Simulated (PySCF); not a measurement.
Ligands exchanged one at a time, Si Br-C2H5. Isolated molecules, 0 K electronic values unless said otherwise. One relaxed conformer stands for each flexible species; it need not be the lowest. Strings in code marks are SMILES. All members: neutral, multiplicity 1. Level: B3LYP-D3(BJ)/def2-TZVP // B3LYP-D3(BJ)/def2-SVP (PySCF). B3LYP has the VWN-RPA correlation part, as in Gaussian. Delta-SCF ions had no search for a lower state.  The removal energy is E(N − 1 electrons) − E(N electrons) at the parent's geometry; ε(HOMO) is measured against the vacuum level.

```
species                                                              −ε(HOMO) (eV)  vertical ionisation energy (Delta-SCF) (eV)
-------------------------------------------------------------------  -------------  -------------------------------------------
`CC[Si](CC)(CC)CC`                                                            7.47                                         9.21
`CC[Si](Br)(CC)CC`                                                            7.48                                         9.37
`CC[Si](Br)(Br)CC` (C–C–Si–Br torsion 64°, Br–Si–C–C torsion -178°)           7.79                                         9.61
`CC[Si](Br)(Br)Br` (C–C–Si–Br torsion 60°)                                    8.10                                     withheld
`Br[Si](Br)(Br)Br`                                                            8.43                                        10.34
```

Question: Fit vertical ionisation energy (Delta-SCF) = a + b·x to the 4 complete rows by least squares, with x = −ε(HOMO) in eV. Give a, b and the rms residual, and predict the withheld value.

Answer: Means of the 4 rows: x̄ = 7.7925, ȳ = 9.6325 eV. Σ(x − x̄)² = 0.60807 and Σ(x − x̄)(y − ȳ) = 0.66937, so b = 1.101 and a = ȳ − b·x̄ = 1.053 eV. The rms residual is 0.054 eV. At x = 8.1 the line gives 9.97 eV. The run for `CC[Si](Br)(Br)Br` (C–C–Si–Br torsion 60°) gave 10.09 eV, so the line is off by 0.12 eV, more than twice the rms residual.

Codes: PySCF.
